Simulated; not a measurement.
Consider the substitution at a C–C bond: `CCC[SiH2]S` + `O[SiH2][TeH]` → `C[Te][SiH2]O` + `CC[SiH2]S`.

Program: an electronic-structure code. Geometries: PBE0-D4/def2-TZVP. ΔE: electronic, gas phase. CCSD(T)/CBS adds triple-zeta CCSD(T) − MP2 to the extrapolated MP2 energy (def2 sets, frozen cores). DFT in def2-TZVPP. def2 core potentials past Kr. For Te outer-core shells are correlated without core-valence functions, which leaves a few kJ/mol of doubt a bond. One conformer a species, not always the lowest.

Q: Is it downhill or uphill in electronic energy at CCSD(T)/CBS, and by how much? (Best estimate.)

A: The calculation gave: Nearly level: ΔE = +0.5 kJ/mol.

Q: What do these levels give: ωB97X-V, ωB97M-V, PBE0, HF/def2-TZVPP, CCSD(T)/def2-TZVPP, SCS-MP2/def2-QZVPP? (An estimate is asked.)

A: Computed: ωB97X-V 6.0, ωB97M-V 5.4, PBE0 4.9, HF/def2-TZVPP 7.7, CCSD(T)/def2-TZVPP 4.2, SCS-MP2/def2-QZVPP -1.1 kJ/mol.

Largest T1 diagnostic among the species: 0.011.

In def2-TZVPP, CCSD(T) changes the Hartree–Fock value by −3.4 kJ/mol (the triples alone add −1.5 kJ/mol) and MP2 changes it by −7.2 kJ/mol.

Wall times of runs on species here: PBE0-D4/def2-TZVP vibrational analysis (2 runs), 88 s to 2.6 min each. They ran on 2 to 4 threads of Arm Neoverse V1 or Intel Xeon Platinum 8259CL. Shared hosts; development build.
